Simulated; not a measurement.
Input (BHLYP/def2-TZVPD):

Input:
```yaml
crystal:
  periodic: [false, false, false]
  atoms:
    - {symbol: Br, position_ang: [0.42877912, 0.09205850, 0.55726937]}
    - {symbol: H, position_ang: [-0.38460798, 1.11982315, 1.13864595]}
    - {symbol: O, position_ang: [-1.38649416, -0.34871627, -1.87152684]}
    - {symbol: H, position_ang: [-1.80168252, -1.23196210, -1.90147051]}
    - {symbol: H, position_ang: [-0.97347071, -0.11130908, -2.72384759]}
    - {symbol: H, position_ang: [-0.75555457, -0.20886916, -1.04554114]}
basis:
  gaussian:
    orbitals: def2-TZVPD
hamiltonian:
  xc: {name: BHLYP}
total_charge: 1
output: {forces: true}
```

End of the output:

```
integrals: 0.05 GiB planned
907 factors; their error is unknown
mean field: 0.45 GiB planned
mean field evaluation 1: about -72143.2879 eV, gradient 6.5e1 eV
mean field evaluation 2: about -72142.5806 eV, gradient 6.7e1 eV
mean field evaluation 4: about -72149.4886 eV, gradient 1.9e0 eV
mean field evaluation 8: about -72149.4934 eV, gradient 4.1e-2 eV
mean field evaluation 16: about -72150.1437 eV, gradient 6.2e-5 eV
mean field -72150.14374934 eV, -2651.4688776642 hartree, gradient 6.2e-5 eV, S^2 0.000000; 0 other end points of the search recorded, 0 dependent functions left out
the calculation of the forces begins
reference -72150.14389827 eV, -2651.4688831373 hartree; 23, 23 occupied and 110, 110 virtual orbitals, 907 factors
Total energy: -72150.14389827 eV, -2651.4688831373 hartree
Atom 0 at     0.428779     0.092059     0.557269 Å, force    -0.173899     0.232755     0.142044 eV/Å
Atom 1 at    -0.384608     1.119823     1.138646 Å, force     0.185526    -0.218073    -0.110326 eV/Å
Atom 2 at    -1.386494    -0.348716    -1.871527 Å, force     0.323317    -0.211363     0.037586 eV/Å
Atom 3 at    -1.801683    -1.231962    -1.901471 Å, force     0.223154     0.435602     0.010593 eV/Å
Atom 4 at    -0.973471    -0.111309    -2.723848 Å, force    -0.197115    -0.133063     0.427901 eV/Å
Atom 5 at    -0.755555    -0.208869    -1.045541 Å, force    -0.360983    -0.105858    -0.507798 eV/Å
Dipole moment:    -0.885748    -0.298584    -1.298912 e Å
```

It need not be the lowest isomer of its formula.
